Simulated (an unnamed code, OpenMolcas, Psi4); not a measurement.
Errors in the atomisation enthalpy at 298 K

7 molecules with halogens; the atomisation enthalpy at 298 K in kJ/mol, computed less measured. Shapes, held fixed at every level: PBE0-D4/def2-TZVP. Thermal terms are harmonic and unscaled (PBE0-D4/def2-TZVP); the spin-orbit lowering of the free atoms is taken from their spectra. Programs: unnamed code, OpenMolcas 26.06, Psi4 1.11. A level may come from different programs for different species; with the same settings they agree closely. Measured values: Active Thermochemical Tables, CRC Handbook of Chemistry and Physics, NIST-JANAF tables.

Levels: A = HF/3-21G; B = BLYP/def2-SVP; C = RPA@PBE0/def2-SVP; D = MP2/def2-TZVPP; E = BCCD(T)/def2-SVP.

| molecule | from tabulated heats | A | B | C | D | E |
| --- | --- | --- | --- | --- | --- | --- |
| BI3 (boron triiodide) | 819 | -388 | -7 | -81 | +100 | -39 |
| SiH2Br2 (dibromosilane) | 1300 | -583 | -75 | -146 | -8 | -113 |
| CBrF3 (bromofluoroform) | 1719 | -844 | +67 | -191 | +51 | -112 |
| SClO2F (sulfuryl chloride fluoride) | 1533 | -1959 | -167 | -482 | +41 | -404 |
| C2H3I (vinyl iodide) | 2064 | -685 | -29 | -174 | -18 | -117 |
| C2H5I (iodoethane) | 2638 | -779 | -54 | -189 | -36 | -133 |
| C3H5Cl (2-chloropropene) | 3383 | -1072 | -41 | -241 | -34 | -159 |

(1) Sum up the errors.

Results:

(1) 
| level | kind | mean error | mean absolute error | worst case |
| --- | --- | --- | --- | --- |
| HF/3-21G | Hartree–Fock | -901.4 | 901.4 | SClO2F |
| BLYP/def2-SVP | GGA | -43.7 | 62.9 | SClO2F |
| RPA@PBE0/def2-SVP | RPA | -214.9 | 214.9 | SClO2F |
| MP2/def2-TZVPP | perturbation theory | +13.7 | 41.1 | BI3 |
| BCCD(T)/def2-SVP | coupled cluster or CI | -153.9 | 153.9 | SClO2F |

On this set MP2/def2-TZVPP has the smallest mean absolute error and HF/3-21G the largest. HF/3-21G is too low in 7 of 7; BLYP/def2-SVP is too low in 6 of 7; RPA@PBE0/def2-SVP is too low in 7 of 7; BCCD(T)/def2-SVP is too low in 7 of 7. The heats of C3H5Cl (2-chloropropene) come from older tables and can be uncertain by 10 kJ/mol or more. The molecules' own spin-orbit lowering is left out, so errors for iodides read a little too negative. Heats of the atoms come from ATcT where it has them, that of boron, 570 kJ/mol, from recent work. The levels differ in basis as well as in method. The tabulated values of BI3, SiH2Br2, SClO2F are in doubt (older tables, estimates, or at odds with other calculations) and kept here. Over the 4 molecules whose values aren't doubted the mean absolute errors are A 845.0; B 47.8; C 198.8; D 34.8; E 130.2. Where a negative error exceeds the measured value, the molecule comes out unbound. Hartree–Fock lacks correlation and underbinds. Correlated wave functions converge slowly with the basis. For atoms past krypton def2 sets carry core potentials with scalar relativity. All-electron rows are non-relativistic unless named. Relativity is left out for Br. Outer-core shells of Br, I are correlated, in sets that cover them unevenly. The set is small.

Timing: PBE0-D4/def2-TZVP vibrational analysis in the unnamed code (7 runs, 4 to 9 atoms), 26 to 53 s each on 4 threads. The times give a sense of scale. The hosts were shared, and the unnamed code was a development build.
